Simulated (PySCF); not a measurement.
## Structure from NMR data

An unknown has the formula C₇H₁₁NOSi. Its calculated NMR data are:

1H NMR (500 MHz, computed): δ 6.39 (br s, 1H), 6.18 (br s, 1H), 5.62 (q, 1H), 5.05 (s, 2H), 2.16 (d, 3H), 1.92 (s, 3H).

13C{1H} NMR (computed): δ 143.6 (C), 138.1 (CH2), 135.3 (C), 127.1 (CH), 119.3 (C), 23.7 (CH3), 17.3 (CH3).

- NMR shieldings at PBE0/pcSseg-1/GIAO
- geometry: GFN2-xTB
- program: PySCF 2.14.0 with density-fitted response routines
- in vacuum, one conformer, rapidly exchanging positions averaged, no relativistic terms

Scale: 1H (31.72 ppm), 13C (186.93 ppm) vs TMS (reference shieldings calculated alike).

Question: Which candidate is it?
A. C=C(C)[SiH2]O/C(C#N)=C/C
B. C=C[C@@]1(C#N)CC[SiH2]OC1
C. CO[SiH2]Nc1ccccc1

Answer: A. 

1. The formula gives 4 degrees of unsaturation (no ring in the answer).
2. 7 carbon signals for 7 carbons: no two carbons are equivalent.
3. Carbon types of the structure: 3 × C, 1 × CH, 1 × CH2, 2 × CH3, leaving 2 H on heteroatoms.
4. δC 143.6: fully substituted alkene carbon; the olefinic region.
5. δC 138.1: terminal =CH2 carbon; an sp2 carbon of a C=C bond.
6. δC 135.3: alkene carbon bearing oxygen; an sp2 carbon further deshielded by the attached heteroatom.
7. δC 127.1: β carbon of an enol-ether or enamine type C=C.
8. δC 119.3: nitrile carbon; typical of a nitrile.

The others: C=C[C@@]1(C#N)CC[SiH2]OC1 would give 11 signals for carbon-bound and other non-exchanging H, not 6; CO[SiH2]Nc1ccccc1 would give 5 carbon signals, not 7.

Shifts are as computed. Against solution values, carbons near 30 ppm lie about +3 ppm off and those near 130 ppm about +5 ppm. Of 1309 compounds with measured shifts, 239 miss one by over three times the rms of a fit or turn the order of signals round; such compounds aren't used in these exercises. No couplings were computed; multiplicities are counted from neighbouring protons, with m where these are inequivalent, close in shift, in a saturated or five-membered ring or joined by F or P, and br s for small geminal =CH2 splittings.

Run times: 3 timed runs behind this (PBE0/pcSseg-1 NMR shielding; inputs of 21 atoms) needed 1.7 to 4 min of wall time each, on one thread of Arm Neoverse N1 or Intel Xeon at 2.5 GHz. The hosts were shared with other jobs.
